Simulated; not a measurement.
Reactions of CH₉GaSi₂, SMILES `[SiH3][SiH2][CH2][GaH2]`.

Gas-phase electronic energies from the program, PBE0-D4/def2-TZVP geometries. CCSD(T)/CBS is the MP2 limit (def2-TZVPP, def2-QZVPP) plus CCSD(T) − MP2 in def2-TZVPP, frozen cores. This one scheme is used for every species. DFT in def2-TZVPP. For Ga, Ge outer-core shells are correlated without core-valence functions, which leaves a few kJ/mol of doubt a bond. Scalar relativity is left out up to krypton. Each species was taken in one conformer, which may not be the lowest. Close contacts that the SMILES don't draw, and that count in the energies: Ga···S 2.62 Å in `S[CH2][GaH2]`.

```
                                                                                             reaction  ωB97M-V (eV)  PBE-D4 (eV)  CCSD(T)/CBS(def2) (eV)
                              `[SiH3][SiH2][CH2][GaH2]` + `FCS` → `[SiH3][CH2][GaH2]` + `FC([SiH3])S`          0.13         0.29                    0.19
                          `[SiH3][SiH2][CH2][GaH2]` + `CC(F)S` → `CC(F)[SiH2][SiH3]` + `S[CH2][GaH2]`          0.38         0.34                    0.38
`[SiH3][SiH2][CH2][GaH2]` + `O[SiH2][SiH2][GeH3]` → `[SiH3][SiH2][SiH2][SiH2][GeH3]` + `O[CH2][GaH2]`          1.97         1.72                    2.00
                            `[SiH3][SiH2][CH2][GaH2]` + `N=CS` → `[SiH3]/N=C\S` + `[SiH3][CH2][GaH2]`         -0.39        -0.24                   -0.36
  `[SiH3][SiH2][CH2][GaH2]` + `O[Si](O)(F)O[SiH3]` → `O[Si](F)(O[SiH3])O[SiH3]` + `[SiH3][CH2][GaH2]`         -1.07        -0.76                   -1.05
                       `[SiH3][SiH2][CH2][GaH2]` + `[OH][AlH2]` → `[AlH2][O]C[SiH2][SiH3]` + `[GaH3]`          1.20         1.19                    1.34
```

Largest T1 diagnostic: 0.015, for `[SiH3]/N=C\S`.

Wall-clock times of runs on species here (4 to 17 atoms): PBE-D4/def2-TZVPP single point (17 runs), 0.7 to 7 s each on 2 to 4 threads, plus one NVIDIA H100 GPU for 2 of the runs; PBE0-D4/def2-TZVP vibrational analysis (10 runs), 14 s to 4.3 min each on 2 to 4 threads. They ran on various AMD EPYC, Arm Neoverse and Intel Xeon processors (where recorded). Some hosts and some GPUs were shared with other jobs. The program was a development build.
